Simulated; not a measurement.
Q: The table gives one normalised radial function P(r) = r R(r) of No2.3+ in [Rn] 5f(up 7, down 6.7) (r in bohr). All-electron calculation, non-relativistic Kohn-Sham, PBE, spin-polarised, spherical densities, point nucleus; relativity is left out, which matters for an element this heavy. Program: a radial shooting solver on a logarithmic mesh with Libxc functionals.

r            P
0.0007653   0.0006
0.0008909   0.0008
0.001029    0.0010
0.001188    0.0014
0.001383    0.0018
0.001598    0.0024
0.00186     0.0033
0.002148    0.0043
0.0025      0.0057
0.002888    0.0074
0.003335    0.0097
0.003882    0.0128
0.004484    0.0165
0.00522     0.0215
0.006028    0.0275
0.006962    0.0349
0.008105    0.0445
0.00936     0.0555
0.0109      0.0692
0.01258     0.0842
0.01453     0.1007
0.01692     0.1193
0.01954     0.1366
0.02275     0.1528
0.02627     0.1634
0.03058     0.1664
0.03532     0.1576
0.04079     0.1341
0.04749     0.0908
0.05484     0.0322
0.06385    -0.0438
0.07373    -0.1202
0.08515    -0.1868
0.09913    -0.2274
0.1145     -0.2201
0.1333     -0.1530
0.1539     -0.0373
0.1792      0.1147
0.2069      0.2459
0.239       0.3172
0.2782      0.2873
0.3213      0.1503
0.3741     -0.0745
0.432      -0.2951
0.4989     -0.4433
0.5808     -0.4530
0.6708     -0.3033
0.7809     -0.0147
0.9019      0.3103
1.042       0.6076
1.213       0.8267
1.4         0.9148
1.63        0.8845
1.883       0.7664
2.192       0.5906
2.531       0.4164
2.923       0.2650
3.403       0.1455
3.93        0.0721
4.576       0.0292
5.284       0.0104

Which n and l does it have? It may be an empty orbital.

A: n = 6, l = 1: the number of nodes gives n - l - 1 = 4, the rise at small r (about r^(l+1)) gives l, and the extent must fit the shell. The curve is that of 6p up; the table hardly tells the two spins apart. 6p up: eigenvalue -40.565 eV, 4 radial nodes at r = 0.0586, 0.160, 0.357, 0.786 bohr, <r> = 1.66 bohr, 90 % of the charge inside 2.40 bohr.

Time and hardware: the run behind this took 0.28 s on one thread (processor not recorded).
